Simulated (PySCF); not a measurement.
# How methods differ on the ionisation energy of U⁶³⁺

U⁶³⁺ [Ar] 3d10 4s1 [4s1/2^1, M_J = 1/2] → U⁶⁴⁺ [Ar] 3d10, as a difference of total energies. Computed with PySCF 2.14 in an even-tempered Gaussian basis (15 s from 12 bohr⁻², ratio 2.8; 13 p from 15 bohr⁻², ratio 2.8; 8 d from 27 bohr⁻², ratio 2.8; 4 f from 58 bohr⁻², ratio 3), with the two-component X2C-1e Hamiltonian. Correlated levels: [Ne] frozen; the 70 highest virtual spinors dropped. "Screened" scales the spin-orbit matrix elements by Boettger's factors to mimic the two-electron term; Breit and QED terms are absent.

```csv
method,ionisation energy (eV)
GHF (spin-free),4577.1
GMP2 (spin-free),4578.5
GHF (screened spin-orbit),4575.8
GMP2 (screened spin-orbit),4577.2
```

Breit and QED terms and the two-electron picture change are absent.

For comparison: 4598 ± 5 eV (semi-empirical (NIST evaluation); NIST Atomic Spectra Database, ionization energies).
